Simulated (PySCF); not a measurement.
Calculation: PBE0-D3(BJ)/def2-TZVP // PBE0-D3(BJ)/def2-SVP in PySCF.

```python
import json, numpy as np
from pyscf import gto, dft
from fastk import lowrank_exchange
atoms = """
Ga     0.002080     0.005658     0.004998
H     -1.410013     0.586082    -0.399575
H      0.050098    -1.201824     1.021982
H      1.198347     0.173593    -1.012507
C      1.253854     3.432292     3.028127
C      0.871550     2.385597     2.104707
N      0.567333     1.552628     1.369861
H      0.753780     4.372168     2.754068
H      2.342623     3.580441     2.993734
H      0.960593     3.153166     4.050201
"""
def scf(charge, spin, dm0=None):
    mol = gto.M(atom=atoms, basis='def2-tzvp', ecp={}, charge=charge, spin=spin, verbose=4, max_memory=7560)
    mf = dft.KS(mol, xc='pbe0').density_fit(auxbasis="def2-universal-jkfit")
    mf.disp = 'd3bj'
    mf.grids.level = 3
    mf.conv_tol = 1e-8
    mf.max_cycle = 60
    mf.kernel(dm0)
    if not mf.converged:
        mf = mf.newton().run(mf.mo_coeff, mf.mo_occ).undo_soscf()
    return mf
mf = scf(0, 0)
lowrank_exchange(mf)  # same exchange matrices as the stock routine, built faster for response steps
e, occ = np.ravel(mf.mo_energy), np.ravel(mf.mo_occ)
ev = 27.211386245988
occupied, empty = np.sort(e[occ > 0]) * ev, np.sort(e[occ == 0]) * ev
print("highest occupied levels (eV):", np.round(occupied[-6:], 3))
print("lowest empty levels (eV):", np.round(empty[:6], 3))
res = dict(converged=bool(mf.converged), energy=mf.e_tot, dispersion=float(mf.get_dispersion()) if mf.do_disp() else 0.0, nlc=bool(mf.do_nlc()), nao=mf.mol.nao, cycles=mf.cycles,
           occupied=occupied[-8:].tolist(), empty=empty[:8].tolist(), dipole=mf.dip_moment().tolist(), s2=float(mf.spin_square()[0]),
           mulliken=mf.mulliken_pop(verbose=3)[1].tolist(), meta_lowdin=mf.mulliken_meta(verbose=3)[1].tolist())
mf.grids = dft.gen_grid.Grids(mf.mol).set(level=1).build()  # coarser grid for the response steps
for singlet, n in ((True, 6), (False, 3)):
    td = mf.TDA(); td.singlet = singlet; td.nstates = n; td.conv_tol = 1e-4; td.kernel(); td.analyze(verbose=3)
    res["singlets" if singlet else "triplets"] = dict(e=(td.e * ev).tolist(), converged=np.ravel(td.converged).tolist(), f=td.oscillator_strength().tolist() if singlet else None)
dm = mf.make_rdm1()
res["vertical"] = []
for charge, spin in [(1, 1)]:
    ion = scf(charge, spin, np.array([dm / 2, dm / 2]) if dm.ndim == 2 else dm.sum(0))
    res["vertical"].append(dict(charge=charge, spin=spin, energy=ion.e_tot, converged=bool(ion.converged), s2=float(ion.spin_square()[0]), homo=float(np.ravel(ion.mo_energy)[np.ravel(ion.mo_occ) > 0].max() * ev)))
json.dump(res, open("result.json", "w"))
```

Output (fastk is a local helper that only speeds up exchange builds; the second block of atomic charges is the meta-Löwdin one):

```
nuclear repulsion = 213.295909543737
number of shells = 73
number of NR pGTOs = 286
number of NR cGTOs = 177
basis = def2-tzvp
ecp = {}

******** <class 'pyscf.df.df_jk.DFRKS'> ********
method = DFRKS
initial guess = minao
damping factor = 0
level_shift factor = 0
DIIS = <class 'pyscf.scf.diis.CDIIS'>
diis_start_cycle = 1
diis_space = 8
diis_damp = 0
SCF conv_tol = 1e-08
SCF conv_tol_grad = None
SCF max_cycles = 60
direct_scf = False
XC library pyscf.dft.libxc version 7.1.2
    S. Lehtola, C. Steigemann, M. J. T. Oliveira, and M. A. L. Marques,  SoftwareX 7, 1–5 (2018)
XC functionals = pbe0
    C. Adamo and V. Barone,  J. Chem. Phys. 110, 6158 (1999)
    M. Ernzerhof and G. E. Scuseria,  J. Chem. Phys. 110, 5029 (1999)
radial grids:
    Treutler-Ahlrichs [JCP 102, 346 (1995); DOI:10.1063/1.469408] (M4) radial grids

becke partition: Becke, JCP 88, 2547 (1988); DOI:10.1063/1.454033
grids dens level: 3
symmetrized grids: False
small_rho_cutoff = 0
Initial guess from minao.
tot grids = 121896
******** <class 'pyscf.df.df.DF'> ********
auxbasis = def2-universal-jkfit
Calc dispersion correction with DFTD3.
Parameters: xc=pbe0, version=d3bj, atm=False
init E= -2058.65474565689
  HOMO = -0.311061075301834  LUMO = -0.0384353276638335  gap/eV = 7.41852
cycle= 1 E= -2058.96621743363  delta_E= -0.311  |g|= 0.746  |ddm|= 2.35
  HOMO = -0.243743237475804  LUMO = -0.0165921269858794  gap/eV = 6.18110
cycle= 2 E= -2058.85081352454  delta_E= 0.115  |g|= 1.15  |ddm|= 0.956
  HOMO = -0.26060942452704  LUMO = -0.0223445461476302  gap/eV = 6.48352
cycle= 3 E= -2059.01580262834  delta_E= -0.165  |g|= 0.284  |ddm|= 0.574
  HOMO = -0.260445675759203  LUMO = -0.0192509448348701  gap/eV = 6.56324
cycle= 4 E= -2059.03088212352  delta_E= -0.0151  |g|= 0.051  |ddm|= 0.146
  HOMO = -0.268864612295968  LUMO = -0.0186555475291721  gap/eV = 6.80854
cycle= 5 E= -2059.03138662311  delta_E= -0.000504  |g|= 0.00743  |ddm|= 0.0321
  HOMO = -0.267942074113041  LUMO = -0.0184215495222719  gap/eV = 6.78980
cycle= 6 E= -2059.03139628527  delta_E= -9.66e-06  |g|= 0.0024  |ddm|= 0.00554
  HOMO = -0.267635787904555  LUMO = -0.0183842551084811  gap/eV = 6.78248
cycle= 7 E= -2059.03139768185  delta_E= -1.4e-06  |g|= 0.000274  |ddm|= 0.00171
  HOMO = -0.267651054850374  LUMO = -0.0184077887140035  gap/eV = 6.78225
cycle= 8 E= -2059.03139769865  delta_E= -1.68e-08  |g|= 6.67e-05  |ddm|= 0.000286
  HOMO = -0.267657810370216  LUMO = -0.018396519513694  gap/eV = 6.78275
cycle= 9 E= -2059.0313976997  delta_E= -1.05e-09  |g|= 2.13e-05  |ddm|= 5.85e-05
  HOMO = -0.267655946513188  LUMO = -0.0184043854371228  gap/eV = 6.78248
Extra cycle  E= -2059.03139769971  delta_E= -1.05e-11  |g|= 2.36e-05  |ddm|= 3.16e-05
converged SCF energy = -2059.03139769971
highest occupied levels (eV): [-13.946 -10.983 -10.983 -10.253  -7.283  -7.283]
lowest empty levels (eV): [-0.501 -0.501  0.163  1.158  2.408  2.408]
Calc dispersion correction with DFTD3.
Parameters: xc=pbe0, version=d3bj, atm=False
Dipole moment(X, Y, Z, Debye):  2.01835,  5.52511,  4.87453
 ** Mulliken atomic charges  **
charge of    0Ga =      0.12844
charge of    1H =     -0.12249
charge of    2H =     -0.12249
charge of    3H =     -0.12248
charge of    4C =     -0.24600
charge of    5C =     -0.07516
charge of    6N =      0.00849
charge of    7H =      0.18390
charge of    8H =      0.18389
charge of    9H =      0.18389
 ** Mulliken atomic charges  **
charge of    0Ga =      0.02807
charge of    1H =     -0.09709
charge of    2H =     -0.09709
charge of    3H =     -0.09709
charge of    4C =     -0.36421
charge of    5C =      0.19820
charge of    6N =     -0.09225
charge of    7H =      0.17381
charge of    8H =      0.17381
charge of    9H =      0.17381
tot grids = 37728

******** <class 'pyscf.tdscf.rks.TDA'> for <class 'pyscf.df.df_jk.DFRKS'> ********
nstates = 6 singlet
deg_eia_thresh = 1.000e-03
wfnsym = None
conv_tol = 0.0001
eigh lindep = 1e-12
eigh level_shift = 0
eigh max_cycle = 100

Excitation energies (eV)
[5.68673353 5.7466395  5.7466467  6.02440029 6.58210417 6.58219114]

** Singlet excitation energies and oscillator strengths **
Excited State   1:      5.68673 eV    218.02 nm  f=0.0000
Excited State   2:      5.74664 eV    215.75 nm  f=0.0071
Excited State   3:      5.74665 eV    215.75 nm  f=0.0071
Excited State   4:      6.02440 eV    205.80 nm  f=0.2090
Excited State   5:      6.58210 eV    188.37 nm  f=0.0047
Excited State   6:      6.58219 eV    188.36 nm  f=0.0047

******** <class 'pyscf.tdscf.rks.TDA'> for <class 'pyscf.df.df_jk.DFRKS'> ********
nstates = 3 triplet
deg_eia_thresh = 1.000e-03
wfnsym = None
conv_tol = 0.0001
eigh lindep = 1e-12
eigh level_shift = 0
eigh max_cycle = 100

Excitation energies (eV)
[5.42348132 5.55275659 5.55281301]

** Triplet excitation energies and oscillator strengths **
Excited State   1:      5.42348 eV    228.61 nm  f=0.0000
Excited State   2:      5.55276 eV    223.28 nm  f=0.0000
Excited State   3:      5.55281 eV    223.28 nm  f=0.0000

nuclear repulsion = 213.295909543737
number of shells = 73
number of NR pGTOs = 286
number of NR cGTOs = 177
basis = def2-tzvp
ecp = {}

******** <class 'pyscf.df.df_jk.DFUKS'> ********
method = DFUKS
initial guess = minao
damping factor = 0
level_shift factor = 0
DIIS = <class 'pyscf.scf.diis.CDIIS'>
diis_start_cycle = 1
diis_space = 8
diis_damp = 0
SCF conv_tol = 1e-08
SCF conv_tol_grad = None
SCF max_cycles = 60
direct_scf = False
number electrons alpha = 28  beta = 27
XC library pyscf.dft.libxc version 7.1.2
    S. Lehtola, C. Steigemann, M. J. T. Oliveira, and M. A. L. Marques,  SoftwareX 7, 1–5 (2018)
XC functionals = pbe0
    C. Adamo and V. Barone,  J. Chem. Phys. 110, 6158 (1999)
    M. Ernzerhof and G. E. Scuseria,  J. Chem. Phys. 110, 5029 (1999)
radial grids:
    Treutler-Ahlrichs [JCP 102, 346 (1995); DOI:10.1063/1.469408] (M4) radial grids

becke partition: Becke, JCP 88, 2547 (1988); DOI:10.1063/1.454033
grids dens level: 3
symmetrized grids: False
small_rho_cutoff = 0
tot grids = 121896
******** <class 'pyscf.df.df.DF'> ********
auxbasis = def2-universal-jkfit
Calc dispersion correction with DFTD3.
Parameters: xc=pbe0, version=d3bj, atm=False
init E= -2059.03139769971
  alpha nocc = 28  HOMO = -0.267657197883874  LUMO = -0.0183970272176255

WARN: beta  nocc = 27  HOMO -0.267658205194783 >= LUMO -0.267657197883874

WARN: HOMO -0.267657197883874 >= LUMO -0.267657197883874

cycle= 1 E= -2058.6449192216  delta_E= 0.386  |g|= 0.174  |ddm|= 0.379
  alpha nocc = 28  HOMO = -0.529057589242069  LUMO = -0.205265303805929
  beta  nocc = 27  HOMO = -0.516567463075275  LUMO = -0.501154929051586
  HOMO = -0.516567463075  LUMO = -0.501154929052  gap/eV = 0.41940
cycle= 2 E= -2058.66093713396  delta_E= -0.016  |g|= 0.194  |ddm|= 0.439
  alpha nocc = 28  HOMO = -0.51859190685942  LUMO = -0.184487152067125
  beta  nocc = 27  HOMO = -0.497723630375042  LUMO = -0.455264698990256
  HOMO = -0.497723630375  LUMO = -0.45526469899  gap/eV = 1.15537
cycle= 3 E= -2058.67784710108  delta_E= -0.0169  |g|= 0.0834  |ddm|= 0.166
  alpha nocc = 28  HOMO = -0.51202784468407  LUMO = -0.181573187547082
  beta  nocc = 27  HOMO = -0.489146893486726  LUMO = -0.435919790777248
  HOMO = -0.489146893487  LUMO = -0.435919790777  gap/eV = 1.44838
cycle= 4 E= -2058.68033250231  delta_E= -0.00249  |g|= 0.0362  |ddm|= 0.0563
  alpha nocc = 28  HOMO = -0.507943651117202  LUMO = -0.178875810288505
  beta  nocc = 27  HOMO = -0.485493363560423  LUMO = -0.431876452144749
  HOMO = -0.48549336356  LUMO = -0.431876452145  gap/eV = 1.45899
cycle= 5 E= -2058.68089477588  delta_E= -0.000562  |g|= 0.00985  |ddm|= 0.0232
  alpha nocc = 28  HOMO = -0.507455152325008  LUMO = -0.178446476118312
  beta  nocc = 27  HOMO = -0.485033432053598  LUMO = -0.430568996298078
  HOMO = -0.485033432054  LUMO = -0.430568996298  gap/eV = 1.48205
cycle= 6 E= -2058.68100413896  delta_E= -0.000109  |g|= 0.00374  |ddm|= 0.016
  alpha nocc = 28  HOMO = -0.509127203674829  LUMO = -0.178417724156836
  beta  nocc = 27  HOMO = -0.486255733778556  LUMO = -0.43007030853375
  HOMO = -0.486255733779  LUMO = -0.430070308534  gap/eV = 1.52888
cycle= 7 E= -2058.68104134332  delta_E= -3.72e-05  |g|= 0.00233  |ddm|= 0.0106
  alpha nocc = 28  HOMO = -0.509245180298066  LUMO = -0.178278091546609
  beta  nocc = 27  HOMO = -0.486182522933234  LUMO = -0.429916826930487
  HOMO = -0.486182522933  LUMO = -0.42991682693  gap/eV = 1.53107
cycle= 8 E= -2058.68106058598  delta_E= -1.92e-05  |g|= 0.00153  |ddm|= 0.00703
  alpha nocc = 28  HOMO = -0.509591979337536  LUMO = -0.178474621582056
  beta  nocc = 27  HOMO = -0.486209733495727  LUMO = -0.429826134433696
  HOMO = -0.486209733496  LUMO = -0.429826134434  gap/eV = 1.53428
cycle= 9 E= -2058.68108477665  delta_E= -2.42e-05  |g|= 0.00172  |ddm|= 0.0101
  alpha nocc = 28  HOMO = -0.509730800920458  LUMO = -0.178410606097122
  beta  nocc = 27  HOMO = -0.486201967169372  LUMO = -0.429731116028798
  HOMO = -0.486201967169  LUMO = -0.429731116029  gap/eV = 1.53665
cycle= 10 E= -2058.68109210755  delta_E= -7.33e-06  |g|= 0.00159  |ddm|= 0.00309
  alpha nocc = 28  HOMO = -0.511101177438668  LUMO = -0.178390737638941
  beta  nocc = 27  HOMO = -0.486578796257639  LUMO = -0.429397342076406
  HOMO = -0.486578796258  LUMO = -0.429397342076  gap/eV = 1.55599
cycle= 11 E= -2058.68115991638  delta_E= -6.78e-05  |g|= 0.00158  |ddm|= 0.0357
  alpha nocc = 28  HOMO = -0.511761003476515  LUMO = -0.178400328959203
  beta  nocc = 27  HOMO = -0.486791504054821  LUMO = -0.429243553430709
  HOMO = -0.486791504055  LUMO = -0.429243553431  gap/eV = 1.56596
cycle= 12 E= -2058.68118468165  delta_E= -2.48e-05  |g|= 0.00126  |ddm|= 0.0185
  alpha nocc = 28  HOMO = -0.512091616510716  LUMO = -0.1783808322164
  beta  nocc = 27  HOMO = -0.486403241586231  LUMO = -0.429459420979327
  HOMO = -0.486403241586  LUMO = -0.429459420979  gap/eV = 1.54952
cycle= 13 E= -2058.68118430883  delta_E= 3.73e-07  |g|= 0.00117  |ddm|= 0.00194
  alpha nocc = 28  HOMO = -0.5121846623354  LUMO = -0.178334408049143
  beta  nocc = 27  HOMO = -0.486967063380135  LUMO = -0.428919760427526
  HOMO = -0.48696706338  LUMO = -0.428919760428  gap/eV = 1.57955
cycle= 14 E= -2058.68120607521  delta_E= -2.18e-05  |g|= 0.00121  |ddm|= 0.0328
  alpha nocc = 28  HOMO = -0.512491241966458  LUMO = -0.178313209703303
  beta  nocc = 27  HOMO = -0.486636654741105  LUMO = -0.429295779549079
  HOMO = -0.486636654741  LUMO = -0.429295779549  gap/eV = 1.56032
cycle= 15 E= -2058.68120525686  delta_E= 8.18e-07  |g|= 0.000563  |ddm|= 0.00639
  alpha nocc = 28  HOMO = -0.512569976197746  LUMO = -0.178317729829958
  beta  nocc = 27  HOMO = -0.486673381071078  LUMO = -0.429244990854237
  HOMO = -0.486673381071  LUMO = -0.429244990854  gap/eV = 1.56271
cycle= 16 E= -2058.68120887513  delta_E= -3.62e-06  |g|= 0.000309  |ddm|= 0.0145
  alpha nocc = 28  HOMO = -0.512722949652243  LUMO = -0.178326429113239
  beta  nocc = 27  HOMO = -0.486481083684446  LUMO = -0.429415526888342
  HOMO = -0.486481083684  LUMO = -0.429415526888  gap/eV = 1.55283
cycle= 17 E= -2058.68120900586  delta_E= -1.31e-07  |g|= 0.00017  |ddm|= 0.00144
  alpha nocc = 28  HOMO = -0.512676697199559  LUMO = -0.178317212560274
  beta  nocc = 27  HOMO = -0.48652804832799  LUMO = -0.429371555939767
  HOMO = -0.486528048328  LUMO = -0.42937155594  gap/eV = 1.55531
cycle= 18 E= -2058.68120904545  delta_E= -3.96e-08  |g|= 3.56e-05  |ddm|= 0.00102
  alpha nocc = 28  HOMO = -0.512670643451571  LUMO = -0.178321061264025
  beta  nocc = 27  HOMO = -0.486528774767777  LUMO = -0.429369537365339
  HOMO = -0.486528774768  LUMO = -0.429369537365  gap/eV = 1.55538
cycle= 19 E= -2058.68120904589  delta_E= -4.36e-10  |g|= 1.83e-05  |ddm|= 0.000315
  alpha nocc = 28  HOMO = -0.512661688556882  LUMO = -0.178320379723214
  beta  nocc = 27  HOMO = -0.486530439252675  LUMO = -0.429365463063668
  HOMO = -0.486530439253  LUMO = -0.429365463064  gap/eV = 1.55554
Extra cycle  E= -2058.68120904613  delta_E= -2.36e-10  |g|= 1.29e-05  |ddm|= 3.72e-05
converged SCF energy = -2058.68120904613  <S^2> = 0.76133084  2S+1 = 2.0112989
```

Cost: very roughly 2.7 core-minutes.
